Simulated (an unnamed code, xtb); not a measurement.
One start, two levels: GeCl4 (intended: SMILES [Cl][Ge]([Cl])([Cl])[Cl]), bond Ge2-Cl5 stretched by 0.5 A.

```xyz
5

Cl     1.1128    -1.7413    -0.6406
Ge    -0.0274    -0.0307    -0.0935
Cl     0.3164     1.5365    -1.4907
Cl    -2.0936    -0.5318    -0.0791
Cl     0.6916     0.7673     2.3039
```
Charge 0, spin multiplicity 1.

With GFN2-xTB as run in xtb 6.7.1 the first stationary point (minimum) lies 16.9 kcal/mol below the start; the intended bonds are there; point group Td.

Q: What does PBE0/def2-TZVP, restricted (unnamed code) give from the same start?

A: The same connectivity: the first stationary point (minimum) lies 27.4 kcal/mol below the start; the intended bonds are there; point group Td.
Bonds (Å): Cl1–Ge2 2.117, Ge2–Cl3 2.117, Ge2–Cl4 2.117, Ge2–Cl5 2.117; angles (°): Cl1–Ge2–Cl3 109.5, Cl1–Ge2–Cl4 109.5, Cl1–Ge2–Cl5 109.5, Cl3–Ge2–Cl4 109.5, Cl3–Ge2–Cl5 109.5, Cl4–Ge2–Cl5 109.5.  Bonds are judged by distance (1.2 times the sum of covalent radii, 1.32 for bridging hydrogen, 1.5 where pieces are held stiffly; atoms across a flat four-ring of two O, N, S or halogen bridges, and doubly bridged s-block atoms, are not joined).
